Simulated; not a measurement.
CH7BOSi, SMILES `COB[SiH3]`. The species carries charge 0 and has multiplicity 1.

```json
{"atom": "C1", "x (Å)": "-1.908", "y (Å)": "-0.819", "z (Å)": "-0.478"}
{"atom": "O2", "x (Å)": "-0.767", "y (Å)": "0.020", "z (Å)": "-0.472"}
{"atom": "B3", "x (Å)": "0.287", "y (Å)": "-0.201", "z (Å)": "0.327"}
{"atom": "Si4", "x (Å)": "1.863", "y (Å)": "1.069", "z (Å)": "0.252"}
{"atom": "H5", "x (Å)": "-2.041", "y (Å)": "-1.222", "z (Å)": "-1.483"}
{"atom": "H6", "x (Å)": "-2.784", "y (Å)": "-0.221", "z (Å)": "-0.220"}
{"atom": "H7", "x (Å)": "-1.796", "y (Å)": "-1.639", "z (Å)": "0.237"}
{"atom": "H8", "x (Å)": "0.264", "y (Å)": "-1.153", "z (Å)": "1.071"}
{"atom": "H9", "x (Å)": "2.078", "y (Å)": "1.689", "z (Å)": "1.592"}
{"atom": "H10", "x (Å)": "3.107", "y (Å)": "0.317", "z (Å)": "-0.080"}
{"atom": "H11", "x (Å)": "1.697", "y (Å)": "2.161", "z (Å)": "-0.746"}
```

(1) List the harmonic frequencies (cm⁻¹, unscaled) at PBE0-D4/def2-TZVP. (An estimate is asked.)

(2) Is this a minimum?

(3) Give the ideal-gas thermochemistry at 298.15 K and 1 bar (rigid rotor, harmonic oscillator; point group Cs, symmetry number 1).

(4) And at 400, 500, 600, 800 and 1000 K?

(5) Rotational constants (cm⁻¹)?

Results:

(1) The program gave: 66, 144, 159, 175, 352, 488, 510, 717, 840, 888, 936, 944, 999, 1117, 1184, 1199, 1388, 1485, 1486, 1501, 2199, 2200, 2218, 2523, 3043, 3129, 3136.

(2) Yes, all 27 modes are real.

(3) Zero-point energy 209.5 kJ/mol; H(298) − E = 229.7 kJ/mol; entropy 333.5 J/(mol·K), of which translation 162.5, rotation 105.8, vibration 65.2; G(298) − E = 130.3 kJ/mol. Modes under 100 cm⁻¹ are hindered rotations or soft bends, so the harmonic entropy is rough.

(4) 
| T (K) | H − E (kJ/mol) | S (J/mol/K) | G − E (kJ/mol) |
| --- | --- | --- | --- |
| 400 | 241.0 | 365.9 | 94.6 |
| 500 | 254.1 | 394.9 | 56.6 |
| 600 | 268.8 | 421.8 | 15.7 |
| 800 | 302.4 | 469.9 | -73.6 |
| 1000 | 340.2 | 512.1 | -171.8 |

(5) 0.9675, 0.07324, 0.07065.

Wall times of runs on this molecule (11 atoms): PBE0-D4/def2-TZVP relaxation, 17 s; PBE0-D4/def2-TZVP vibrational analysis, 2 min. They ran on 2 threads of Intel Xeon Platinum 8488C. The hosts were shared, and the program was a development build.
